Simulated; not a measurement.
Species: H. Configuration: 2s1 (not the ground configuration). Method: Dirac Kohn-Sham, revPBE, spin-unpolarised, spherical densities, point nucleus; computed with a radial shooting solver on a logarithmic mesh with Libxc functionals.

Normalised radial functions P(r) = r R(r) (large component), r in bohr:

```
   r/bohr * 2s1/2 (the largest magnitude, 0.454, reaches the edge; | marks zero)
  0.05513                             | *
  0.06069                             | *
  0.06627                             |  *
  0.07295                             |  *
   0.0803                             |  *
  0.08839                             |  *
  0.09729                             |   *
   0.1062                             |   *
   0.1169                             |   *
   0.1287                             |    *
   0.1417                             |    *
    0.156                             |     *
   0.1717                             |     *
   0.1875                             |      *
   0.2064                             |      *
   0.2272                             |       *
   0.2501                             |       *
   0.2753                             |        *
   0.3006                             |        *
   0.3309                             |         *
   0.3642                             |         *
   0.4009                             |          *
   0.4413                             |          *
   0.4819                             |           *
   0.5304                             |           *
   0.5839                             |           *
   0.6427                             |            *
   0.7075                             |            *
   0.7726                             |            *
   0.8504                             |           *
   0.9361                             |           *
     1.03                             |          *
    1.134                             |         *
    1.249                             |        *
    1.363                             |      *
    1.501                             |     *
    1.652                             |  *
    1.818                             |*
    2.002                           * |
    2.186                        *    |
    2.406                     *       |
    2.648                  *          |
    2.915              *              |
    3.209           *                 |
    3.504        *                    |
    3.857      *                      |
    4.246    *                        |
    4.674  *                          |
    5.145  *                          |
    5.618  *                          |
    6.184    *                        |
    6.807      *                      |
    7.493         *                   |
    8.248             *               |
    9.079                *            |
    9.914                   *         |
    10.91                     *       |
    12.01                        *    |
    13.22                         *   |
    14.56                           * |
    15.89                            *|
     17.5                            *|
    19.26                             *
```

2s1/2: eigenvalue -2.025 eV, 1 radial node at r = 1.87 bohr, <r> = 5.79 bohr, 90 % of the charge inside 8.72 bohr.

Cost: the run behind this took 0.06 s of wall time on one thread (processor not recorded).
